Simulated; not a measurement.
Input (PBE/def2-TZVPD):

Input:
```yaml
crystal:
  periodic: [false, false, false]
  atoms:
    - {symbol: B, position_ang: [-0.00000000, -0.00000000, -0.20551333]}
    - {symbol: H, position_ang: [0.00000000, 0.00000000, 1.02756663]}
basis:
  gaussian:
    orbitals: def2-TZVPD
hamiltonian:
  xc: {name: PBE}
total_charge: 1
magnetization: {spin_polarized: true, initial_magnetization: 1}
```

Output:

```
WARN dft: RAYON_NUM_THREADS=1 ignored (pool sized by the plan → 1); use --threads N
Functional definition: PBE
integrals: 0.00 GiB planned
216 factors; their error is unknown
mean field: 0.08 GiB planned
mean field evaluation 1: about -676.6419 eV, gradient 8.6e0 eV
mean field evaluation 2: about -677.0992 eV, gradient 3.7e0 eV
mean field evaluation 4: about -677.2224 eV, gradient 1.0e-1 eV
mean field evaluation 8: about -677.2144 eV, gradient 9.8e-3 eV
mean field -677.21443746 eV, -24.8871715441 hartree, gradient 2.0e-5 eV, S^2 0.751752; 0 other end points of the search recorded, 0 dependent functions left out
reference -677.21447101 eV, -24.8871727773 hartree; 3, 2 occupied and 43, 44 virtual orbitals, 216 factors
Total energy: -677.21447101 eV, -24.8871727773 hartree
```
